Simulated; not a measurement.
# One elementary step

Start structure (CH₇FNSi, doublet), relaxed at PBE0-D4/def2-TZVP:

```json
{"atom": "H1", "x (Å)": "-1.0209", "y (Å)": "-0.1038", "z (Å)": "0.8452"}
{"atom": "N2", "x (Å)": "-0.3332", "y (Å)": "-0.8424", "z (Å)": "0.8463"}
{"atom": "Si3", "x (Å)": "1.3289", "y (Å)": "-0.4172", "z (Å)": "1.0021"}
{"atom": "C4", "x (Å)": "-1.2812", "y (Å)": "0.9009", "z (Å)": "-1.8839"}
{"atom": "F5", "x (Å)": "-1.5740", "y (Å)": "1.5423", "z (Å)": "-0.7470"}
{"atom": "H6", "x (Å)": "-0.6772", "y (Å)": "-1.6448", "z (Å)": "1.3497"}
{"atom": "H7", "x (Å)": "1.6584", "y (Å)": "0.5583", "z (Å)": "-0.0695"}
{"atom": "H8", "x (Å)": "1.7281", "y (Å)": "0.1975", "z (Å)": "2.3032"}
{"atom": "H9", "x (Å)": "2.1270", "y (Å)": "-1.6588", "z (Å)": "0.8293"}
{"atom": "H10", "x (Å)": "-0.8511", "y (Å)": "-0.0818", "z (Å)": "-1.7445"}
{"atom": "H11", "x (Å)": "-1.1050", "y (Å)": "1.5499", "z (Å)": "-2.7310"}
```

The step: SiNH₅ ([NH2][SiH3]) + CH₂F ([CH2][F]) → SiNH₄ ([NH][SiH3]) + CH₃F ([CH3][F]); bonds formed: H1–C4; bonds broken: H1–N2. Basis: def2-TZVPP and def2-QZVPP; cores frozen in the correlated methods; orbitals are unrestricted. Extrapolation: Hartree–Fock as exp(−7.88 √X), correlation as X^−2.97. Energies below are by CCSD(T) at an estimated basis limit (MP2 extrapolated from triple and quadruple zeta, plus CCSD(T) − MP2 in triple zeta).

Task: What are the electronic barrier and the energy of the step, from the start structure to the end structure? (Judge from chemistry; the value comes from the calculation.)

Result: The calculation gives: Barrier 22.19 kcal/mol; step energy 9.13 kcal/mol (uphill); reverse barrier, their difference, 13.06 kcal/mol. Barrier and step energy count from the start structure, the reverse barrier from the end structure.

The saddle point: One imaginary mode of 1507i cm⁻¹.
| pair | start (Å) | saddle (Å) | end (Å) |
| --- | --- | --- | --- |
| H1–C4 | 2.92 | 1.27 | 1.09 |
| H1–N2 | 1.01 | 1.33 | 2.63 |

Zero-point energy (harmonic, PBE0-D4): ZPE is 48.02 kcal/mol at the start and 46.00 kcal/mol at the saddle, so the barrier goes from 22.19 to 20.17 kcal/mol.

No T1 diagnostic of these runs exceeds 0.018. ⟨S²⟩ of the unrestricted Hartree–Fock references: 0.76 to 0.79 (a pure state has 0.75).

Radical steps of this kind take place in plasma deposition and etching.

Labels in which every atom is bracketed show which atoms are joined, not bond orders.

For scale, one of the runs: CCSD(T)/def2-TZVPP, 233 basis functions, launched by `dft run in.yaml --threads 8 --pin off --events-out ev --progress --plain --max-ram 19148MiB`. The run took 3.8 min on 8 CPU threads of an Arm Neoverse V2 (shared host), with 11 GiB of host memory at its peak.
